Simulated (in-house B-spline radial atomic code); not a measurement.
Successive ionisation energies of francium; each step leads to the configuration of the next row (after the last: [Kr] 4d10 4f6). NIST's values go from ground level to ground level; the uncertainty of those that are theory runs from under 0.1 % in few-electron ions to several per cent in heavy many-electron ones. Computed with a B-spline radial code for spherical atoms: non-relativistic Hartree-Fock, average of the configuration, point nuclei.

This level leaves out relativity, spin-orbit splitting included, which matters for heavy ions.

| ion | configuration | ionisation energy (eV) | tabulated value (eV) | computed minus tabulated (eV) | highest orbital | largest mean radius (bohr) |
| --- | --- | --- | --- | --- | --- | --- |
| Fr27+ | [Kr] 4d10 4f14 | 978.9 | 910 | 68.9 | 4f | 0.38878 |
| Fr28+ | [Kr] 4d10 4f13 | ? | ? | ? | ? | ? |
| Fr29+ | [Kr] 4d10 4f12 | 1093.8 | 1040 | 53.8 | 4f | 0.38516 |
| Fr30+ | [Kr] 4d10 4f11 | 1152.8 | 1110 | 42.8 | 4f | 0.38341 |
| Fr31+ | [Kr] 4d10 4f10 | 1213.0 | 1180 | 33.0 | 4f | 0.38164 |
| Fr32+ | [Kr] 4d10 4f9 | 1274.2 | 1250 | 24.2 | 4f | 0.37986 |
| Fr33+ | [Kr] 4d10 4f8 | ? | ? | ? | ? | ? |
| Fr34+ | [Kr] 4d10 4f7 | 1399.8 | 1380 | 19.8 | 4f | 0.37626 |

Q: Fill in the row of Fr28+.

A: ionisation energy (eV): 1035.8; tabulated value (eV): 980; computed minus tabulated (eV): 55.8; highest orbital: 4f; largest mean radius (bohr): 0.38689.

Q: Fill in the row of Fr33+.

A: ionisation energy (eV): 1336.5; tabulated value (eV): 1320; computed minus tabulated (eV): 16.5; highest orbital: 4f; largest mean radius (bohr): 0.37806.

Timing: 9 timed runs behind this took 0.05 to 0.33 s of wall time each (median 0.09 s), on one thread (processor not recorded).
